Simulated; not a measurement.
Consider the formal exchange of groups at a C–N bond: `C#CN[AsH][SiH3]` + `CBCC` → `C#CCBCC` + `N[AsH][SiH3]`.

Computed with an electronic-structure code on PBE0-D4/def2-TZVP structures; ΔE is electronic, products minus reactants. CBS: MP2 limit from def2 TZ/QZ plus the TZ coupled-cluster correction, frozen cores. DFT in def2-TZVPP. B3LYP here is the variant with VWN-RPA as its local correlation; programs differ in this. For As outer-core shells are correlated without core-valence functions, which leaves a few kJ/mol of doubt a bond. Scalar relativity is left out up to krypton. Each species was taken in one conformer, which may not be the lowest.

**Question.** Is it downhill or uphill in electronic energy at CCSD(T)/CBS, and by how much? (Estimate.)

**Answer.** The calculation gave: Downhill: ΔE = -0.36 eV.

**Question.** What do these levels give: PBE0-D4, B3LYP-D4, ωB97M-V, r2SCAN, HF/def2-TZVPP, CCSD/def2-TZVPP? (An estimate is asked.)

**Answer.** Computed: PBE0-D4 -0.24, B3LYP-D4 -0.21, ωB97M-V -0.29, r2SCAN -0.26, HF/def2-TZVPP -0.24, CCSD/def2-TZVPP -0.34 eV.

Largest T1 diagnostic among the species: 0.013.

In def2-TZVPP, CCSD(T) changes the Hartree–Fock value by −0.10 eV (the triples alone add −0.01 eV) and MP2 changes it by −0.13 eV.

Wall-clock times of runs on species here (9 to 15 atoms): PBE0-D4/def2-TZVPP single point (4 runs), 3.1 to 16 s each; CCSD(T)/def2-TZVPP single point (4 runs), 1.9 to 20 min each. They ran on 2 to 4 threads of various AMD EPYC, Arm Neoverse and Intel Xeon processors (where recorded). Some hosts were shared, so the times are rough. The program was a development build.
